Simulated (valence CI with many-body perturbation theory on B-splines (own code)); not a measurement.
# No⁸⁸⁺: key properties

Method: valence CI with perturbative core correlation (CI+MBPT): four valence electrons over a frozen Dirac-Fock core [Ne], radial functions for each j: 9 s, 9 p, 8 d, 6 f, 3 g, 1 h, with the one-electron correlation potential Σ1 (screened to all orders), the two-electron term Σ2, the three-electron term Σ3, Breit, model QED; selected single and double excitations, second order for the rest, scaled by the run's own slope (own B-spline code, finite nucleus).

No measured spectrum was set against this ion. As an estimate, large intervals hold to a few tenths of a per cent, small ones and those within an open d or f shell to about a per cent.

Levels are named by their leading jj configuration (3d3/2^4 stands for four electrons in 3d with j = 3/2), which in mixed levels can hold well under half, so a name can repeat and another be missing.

Rates and lifetimes use the calculated energies. Strong lines usually hold to 10 to 20 %, long lifetimes can be off by a factor of two.

What is the ground level?

(3s^2 3p1/2^2) J=0, composition 67 % 3s²3p² ³P + 33 % 3s²3p² ¹S.

Where does the other parity begin?

At (3s 3p1/2^2 3p3/2) J=2, 2063.1 eV.

Name the longest-lived excited levels whose lifetime is computed, and their main decay.

(3s^2 3p1/2 3p3/2) J=2 at 1782.3 eV lives 384 ps, mostly by E2 to (3s^2 3p1/2^2) J=0.

How well does LS coupling describe the low levels?

Among the lowest 20 levels the leading LS term, summed over configurations, holds 58 % on average. For single configurations the figures are 53 % in LS and 91 % in jj coupling. Terms mix most in the J = 2 level at 2804.3 eV, where the leading one holds 26 %.

What is the ionisation energy?

14953 eV; NIST lists 15000 ± 300 eV (theoretical).

Time and hardware: the calculation behind this took 23 s of wall time on one thread of Intel Xeon 6975P-C (Granite Rapids). The host was shared, so the time is rough.
